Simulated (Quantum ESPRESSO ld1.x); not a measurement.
Values are calculated unless marked as measured or tabulated.
Task: The aim is the selenium ion Se+ in [Ar] 3d10 4s2 4p3. This ld1.x (Quantum ESPRESSO 7.5) run was made with `OMP_NUM_THREADS=1 ld1.x < ld1.in > ld1.out`. Can the result be used? Name any fault.

```
 &input
    zed=34.0,
    iswitch=1,
    rel=2,
    dft='PBESOL',
    config='[Ar] 3d10 4s2 4p',
    lsmall=.true.,
    prefix='ld1',
    max_out_wfc=37,
    file_charge='ld1.rho',
 /
```

Output (excerpt):

```
     Program LD1 v.7.5 starts

 %%%%%%%%%%%%%%%%%%%%%%%%%%%%%%%%%%%%%%%%%%%%%%%%%%%%%%%%%%%%%%%%%%%%%%%%%%%%%%
     Error in routine el_config (8):
     no occupancy field?
 %%%%%%%%%%%%%%%%%%%%%%%%%%%%%%%%%%%%%%%%%%%%%%%%%%%%%%%%%%%%%%%%%%%%%%%%%%%%%%

     stopping ...
```

Result: No (refused). The line at issue: config='[Ar] 3d10 4s2 4p'. The program stops in el_config with "no occupancy field?": each term needs its occupation. The sound input gives -2428.068 hartree.
